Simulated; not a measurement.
C3H3 (SMILES C1=C[CH-]1), charge -1, singlet, geometry from GFN2-xTB (a gas-phase anion, which may not be bound at this level). The run uses a restricted closed-shell Hartree–Fock reference, which is not the lowest one: unrestricted orbitals would lower its energy.

Input for the program:
Input:
```yaml
crystal:
  periodic: [false, false, false]
  atoms:
    - {symbol: C, position_ang: [0.12759886, 0.00235050, 0.97980862]}
    - {symbol: C, position_ang: [0.04914638, -0.65013550, -0.42875685]}
    - {symbol: C, position_ang: [0.03020025, 0.65085982, -0.42941053]}
    - {symbol: H, position_ang: [-1.00514422, -0.01391574, 1.43690629]}
    - {symbol: H, position_ang: [-0.09632726, -1.50864710, -1.08261999]}
    - {symbol: H, position_ang: [-0.14020148, 1.50411391, -1.08413373]}
basis:
  gaussian:
    orbitals: STO-3G
total_charge: -1
magnetization: {spin_polarized: false}
correlation: {method: mp2, electrons: outside_noble_gas}
accuracy: high
```

### Question
What MP2 correlation energy does MP2/STO-3G give?

### Answer
-0.1755 Eh

A gas-phase anion may not be bound at this level; its values then depend on the basis.
